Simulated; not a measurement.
Input (wB97X-V/def2-TZVPD):

Input:
```yaml
crystal:
  periodic: [false, false, false]
  atoms:
    - {symbol: Au, position_ang: [-0.00000000, -0.00000000, -1.27682546]}
    - {symbol: Au, position_ang: [0.00000000, 0.00000000, 1.27682546]}
basis:
  gaussian:
    orbitals: def2-TZVPD
hamiltonian:
  xc: {name: wB97X-V}
total_charge: -1
magnetization: {spin_polarized: true, initial_magnetization: 1}
```

End of the output:

```
WARN dft: RAYON_NUM_THREADS=1 ignored (pool sized by the plan → 1); use --threads N
Functional definition: wB97X-V
integrals: 0.04 GiB planned
736 factors; their error is unknown
integrals: 0.07 GiB planned
160 factors; integrals over basis functions are off by at most 3.2e-5 eV
mean field: 0.54 GiB planned
mean field evaluation 1: about -7386.4362 eV, gradient 8.2e0 eV
mean field evaluation 2: about -7386.5615 eV, gradient 7.5e0 eV
mean field evaluation 4: about -7386.7545 eV, gradient 3.5e-1 eV
mean field evaluation 8: about -7386.8078 eV, gradient 8.7e-2 eV
mean field evaluation 16: about -7386.8080 eV, gradient 2.3e-4 eV
mean field -7386.80803574 eV, -271.4601883552 hartree, gradient 3.0e-5 eV, S^2 0.781731; 0 other end points of the search recorded, 0 dependent functions left out
reference -7386.80803645 eV, -271.4601883813 hartree; 20, 19 occupied and 66, 67 virtual orbitals, 736 factors
Total energy: -7386.80803645 eV, -271.4601883813 hartree
```
